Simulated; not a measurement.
Reactions of BBrFHO, SMILES `OB(F)Br`.

Gas-phase electronic energies from the program, PBE0-D4/def2-TZVP geometries. CCSD(T)/CBS adds triple-zeta CCSD(T) − MP2 to the extrapolated MP2 energy (def2 sets, frozen cores). This one scheme is used for every species, atoms too. Functionals use def2-TZVPP. No spin–orbit coupling; open shells (•) take unrestricted orbitals. Spin–orbit coupling would lower the free atoms: a little for B, F, O; clearly for Br. def2 core potentials past Kr. For Br, Ga, Ge, In outer-core shells are correlated without core-valence functions, so the limit isn't a true one: a few kJ/mol of doubt a bond, and 10 to 20 or more in all where bonds break to atoms. Scalar relativity is left out up to krypton. Each species was taken in one conformer, which may not be the lowest.

```csv
reaction,CCSD(T)/CBS(def2) (kcal/mol)
`OB(F)Br` + `OBCS[SiH3]` → `OB(F)S[SiH3]` + `OBCBr`,2.3
`OB(F)Br` + `C[O][In]([CH3])[Cl]` → `COB(F)Br` + `[CH3][In]([OH])[Cl]`,-0.3
`OB(F)Br` → B• + Br• + F• + H• + O•,495.8
`OB(F)Br` + `[NH2][GeH3]` → `OB(F)[NH][GeH3]` + HBr,?
`OB(F)Br` + `CNC` → `CN(C)B(O)F` + HBr,-7.5
`OB(F)Br` + `CC1=CO1` → `OB(F)C1=CO1` + `CBr`,15.7
`OB(F)Br` + `C[CH2][Ga]([F])[F]` → `CCB(O)Br` + `[F][Ga]([F])[F]`,?
`OB(F)Br` + HBr → `OB(Br)Br` + H–F,14.9
```

Problem. Fill in the missing values. (An estimate is asked.)

Solution. The program gave: `OB(F)Br` + `[NH2][GeH3]` → `OB(F)[NH][GeH3]` + HBr: -10.1 kcal/mol; `OB(F)Br` + `C[CH2][Ga]([F])[F]` → `CCB(O)Br` + `[F][Ga]([F])[F]`: +18.5 kcal/mol.

Largest T1 diagnostic: 0.029, for `CC1=CO1`, so its coupled-cluster energy is less sure.

Wall times of runs on species here (2 to 13 atoms): PBE0-D4/def2-TZVPP single point (20 runs), 0.15 to 15 s each on 2 to 4 threads, plus one NVIDIA H100 GPU for one of the runs; PBE0-D4/def2-TZVP vibrational analysis (17 runs), 1.2 s to 5.4 min each on 2 to 4 threads, plus one NVIDIA H100 GPU for one of the runs. They ran on various AMD EPYC, Arm Neoverse and Intel Xeon processors (where recorded). Some hosts and some GPUs were shared, and the program was a development build.
